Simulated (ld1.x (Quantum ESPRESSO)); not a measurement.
**Scattering properties, TM potential for Sr**

- Element: Sr
- Generator: ld1.x (Quantum ESPRESSO) 7.5
- Type: norm-conserving Troullier–Martins (Kleinman–Bylander form)
- Functional: PBE
- Relativity: scalar-relativistic
- Frozen core: [Kr]
- Valence charge: 2
- Reference configuration: 4d0 5s2 5p0
- Partial waves: 5p (bound, empty): rc 4.20 bohr; 4d (bound, empty): rc 3.55 bohr; 5s (bound): rc 2.80 bohr
- Local potential: the s channel
- Core correction: Bessel-smoothed model core, default radius (core density twice the valence density)

The phase is arctan(r·u′/u) with u = r·R(r), unwrapped; energies in Ry, scanned from -2 to 5 Ry. A pole is an energy at which the radial function vanishes at the test radius. The pseudo phase is shifted by a multiple of π to meet the all-electron one at the reference energy, and phase errors are pseudo minus all-electron; the curves can meet again beyond the range given. Levels narrower than the energy grid can be missing from the lists of poles.

For each channel, where are the poles, and over which energies does the pseudopotential scatter like the atom?

| channel | radius (bohr) | reference energy (Ry) | poles, all-electron | poles, pseudo | unbroken range about the reference energy with phases within 0.05 rad | phase error 1 Ry above the reference energy (rad) |
| --- | --- | --- | --- | --- | --- | --- |
| s | 4.57 | -0.26 | 0.23, 2.88 | 0.21, 1.55, 3.90 | below 0.6 | -0.112 |
| p | 4.57 | -0.09 | -1.66, 0.73, 3.53 | 0.68, 3.07 | -1.6 to 1.2 | -0.024 |
| d | 4.57 | -0.09 | 0.07, 1.79, 4.76 | 0.07, 2.10 | below 0.5 | +0.349 |

Phases in the p channel:

| E (Ry) | all-electron | pseudo |
| --- | --- | --- |
| -2.00 | 1.400 | -1.738 |
| -1.76 | 1.374 | -1.751 |
| -1.52 | -1.758 | -1.768 |
| -1.28 | -1.785 | -1.790 |
| -1.04 | -1.817 | -1.821 |
| -0.80 | -1.865 | -1.869 |
| -0.56 | -1.952 | -1.955 |
| -0.32 | -2.156 | -2.159 |
| -0.08 | -2.978 | -2.978 |
| 0.16 | -4.238 | -4.246 |
| 0.40 | -4.559 | -4.570 |
| 0.64 | -4.682 | -4.697 |
| 0.88 | -4.758 | -4.781 |
| 1.12 | -4.825 | -4.865 |
| 1.36 | -4.907 | -5.000 |
| 1.60 | -5.054 | -5.403 |
| 1.84 | -5.528 | -6.983 |
| 2.08 | -7.025 | -7.551 |
| 2.32 | -7.535 | -7.699 |
| 2.56 | -7.682 | -7.770 |
| 2.80 | -7.752 | -7.815 |
| 3.04 | -7.795 | -7.850 |
| 3.28 | -7.827 | -7.883 |
| 3.52 | -7.853 | -7.921 |
| 3.76 | -7.877 | -7.976 |
| 4.00 | -7.901 | -8.102 |
| 4.24 | -7.928 | -9.000 |
| 4.48 | -7.961 | -10.696 |
| 4.72 | -8.011 | -10.873 |
| 4.96 | -8.102 | -10.935 |

Run time: the calculation behind this took 1.2 s on one thread (processor not recorded).
